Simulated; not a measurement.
All-electron atom: the tin ion Sn3+ in [Kr] 4d10 4f1 (not the ground configuration). Method: Dirac Kohn-Sham, PBE, spin-unpolarised, spherical densities, point nucleus; open shells are shared between the two j in proportion to 2j + 1; computed with a radial shooting solver on a logarithmic mesh with Libxc functionals.

Spin-orbit splittings of the eigenvalues, e(l+1/2) - e(l-1/2), with zeta = 2 splitting/(2l+1) and mean radii in bohr:

| shell | occ. | splitting (eV) | zeta (eV) | <r> j=l-1/2 | <r> j=l+1/2 |
|---|---|---|---|---|---|
| 2p | 6 | 230.7 | 153.8 | 0.1058 | 0.1112 |
| 3p | 6 | 42.13 | 28.08 | 0.3298 | 0.3410 |
| 3d | 10 | 8.695 | 3.478 | 0.3125 | 0.3160 |
| 4p | 6 | 7.590 | 5.060 | 0.8640 | 0.8931 |
| 4d | 10 | 1.074 | 0.4296 | 1.066 | 1.078 |
| 4f | 1 | 0.004921 | 0.001406 | 3.726 | 3.730 |

Time and hardware: the calculation behind this took 0.16 s of wall time on one thread (processor not recorded).
